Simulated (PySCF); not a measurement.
C₄H₆ (SMILES C1[C@H]2C[C@@H]12), singlet, geometry from GFN2-xTB. Base run: PBE/6-31G* run with PySCF.

PySCF was given this input:
```python
from pyscf import gto, scf, dft, solvent

mol = gto.Mole()
mol.atom = '''
    C    -0.00784167    1.11611200    0.31081817
    C     0.00437126   -1.10877415    0.33611934
    C     0.74234133    0.00016550   -0.34377631
    C    -0.73861092   -0.00805308   -0.35162749
    H    -0.01393707    1.17992953    1.39377732
    H    -0.01059335    2.08133280   -0.18052822
    H    -0.00115845   -1.14801157    1.42025042
    H     0.01227604   -2.08489068   -0.13315037
    H     1.50009494   -0.00423893   -1.09685445
    H    -1.48824206   -0.02082279   -1.11269693
'''
mol.basis = '6-31g*'
mol.verbose = 3
mol.build()

mf = dft.RKS(mol)
mf.xc = 'pbe'
mf.kernel()
mf.analyze()
```

Variants of this job, named by their change:

| change | ΔE vs base (kJ/mol) | dipole (D) | HOMO-LUMO gap (eV) |
|---|---|---|---|
| base | 0.00 | 0.69 | 7.76 |
| model = IEF-PCM; solvent = acetonitrile | -5.85 | 0.86 | 7.73 |
| model = SS(V)PE; solvent = acetonitrile | -5.80 | 0.85 | 7.73 |
| model = IEF-PCM; solvent = acetonitrile; lebedev_order = 11 | -5.44 | 0.85 | 7.73 |
| model = IEF-PCM; solvent = acetonitrile; vdw_scale = 1.1 | -8.70 | 0.88 | 7.72 |
| model = IEF-PCM; solvent = chloroform | -4.16 | 0.80 | 7.74 |
| model = C-PCM; solvent = acetonitrile | -5.96 | 0.86 | 7.73 |
| model = IEF-PCM; solvent = water | -6.01 | 0.86 | 7.73 |
| model = COSMO; solvent = acetonitrile | -5.88 | 0.86 | 7.73 |
| model = IEF-PCM; solvent = acetonitrile; lebedev_order = 41 | -5.88 | 0.86 | 7.73 |
| model = IEF-PCM; solvent = n-hexane | -2.05 | 0.74 | 7.75 |
| model = IEF-PCM; solvent = acetonitrile; vdw_scale = 1.4 | -2.78 | 0.81 | 7.75 |

The base is the gas phase, so ΔE is the electrostatic part of solvation at a fixed geometry, without cavity and dispersion terms.
